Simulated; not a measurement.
The numbers below are computed, except where a source is named.
Exchange energies: the exact (Fock) value of the Kohn-Sham orbitals and density-functional approximations, as 100 (|E| - |E exact|)/|E exact|, negative where the magnitude is too small. Species: Rb [Kr] 5s1; Re2+ [Xe] 4f14 5d5; Rf2+ [Rn] 5f14 7s2. Level of theory: non-relativistic Kohn-Sham, exchange-only PBE, spin-polarised, spherical densities, point nucleus (a radial shooting solver on a logarithmic mesh with Libxc functionals). Every spin shell is full or empty, so the densities are truly spherical. Functionals are evaluated on that one density, not self-consistently.

[
 {"functional": "exact (hartree)", "Rb": "-97.7680", "Re2+": "-309.613", "Rf2+": "-527.392"},
 {"functional": "LDA", "Rb": "-5.47", "Re2+": "-3.83", "Rf2+": "-3.35"},
 {"functional": "revPBE", "Rb": "-0.23", "Re2+": "-0.16", "Rf2+": "-0.23"},
 {"functional": "RPBE", "Rb": "-0.16", "Re2+": "-0.13", "Rf2+": "-0.21"},
 {"functional": "OPTX", "Rb": "+0.90", "Re2+": "+1.91", "Rf2+": "+2.23"},
 {"functional": "SOGGA", "Rb": "-2.52", "Re2+": "-1.76", "Rf2+": "-1.59"},
 {"functional": "G96", "Rb": "+0.33", "Re2+": "+0.55", "Rf2+": "+0.50"},
 {"functional": "revTPSS", "Rb": "-0.82", "Re2+": "-0.82", "Rf2+": "-0.86"},
 {"functional": "r2SCAN", "Rb": "-0.02", "Re2+": "-0.10", "Rf2+": "-0.22"},
 {"functional": "MVS", "Rb": "+0.04", "Re2+": "+0.14", "Rf2+": "+0.04"}
]

Run times: 3 timed runs behind this needed 0.27 to 0.47 s of wall time each, on one thread (processor not recorded).
